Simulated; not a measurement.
Values are calculated unless marked as measured or tabulated.
Species: Hg3+. Configuration: [Kr] 4d10 4f14 5p6 5d9 6s2 (not the ground configuration). Level of theory: scalar-relativistic Kohn-Sham, PW91, spin-polarised, spherical densities, point nucleus; open shells are filled with parallel spins first (spin-orbit coupling, left out, can overturn this in heavy ions) (a radial shooting solver on a logarithmic mesh with Libxc functionals).

Radial electron density D(r) = 4 pi r^2 rho(r):

```
   r/bohr * D(r) (the largest magnitude, 151, reaches the edge; | marks zero)
  0.00203 |          *
  0.00273 |               *
  0.00367 |                     *
 0.004934 |                           *
 0.006581 |                                  *
 0.008849 |                                       *
   0.0119 |                                        *
  0.01599 |                                     *
   0.0215 |                                   *
  0.02868 |                                       *
  0.03856 |                                                *
  0.05184 |                                                      *
   0.0697 |                                                *
  0.09297 |                                          *
    0.125 |                                                *
    0.168 |                                              *
   0.2259 |                              *
   0.3038 |                              *
   0.4051 |                                *
   0.5447 |                  *
   0.7323 |        *
   0.9846 |      *
    1.324 |   *
    1.766 | *
    2.374 |*
    3.192 *
    4.291 *
    5.769 *
```

D(r) has 4 maxima, at r = 0.0110, 0.0514, 0.142, 0.368 bohr, and minima at 0.0213, 0.0915, 0.261 bohr, inside which lie 1.88, 11.01, 30.04 electrons.

Cost: the run behind this took 0.26 s of wall time on one thread (processor not recorded).
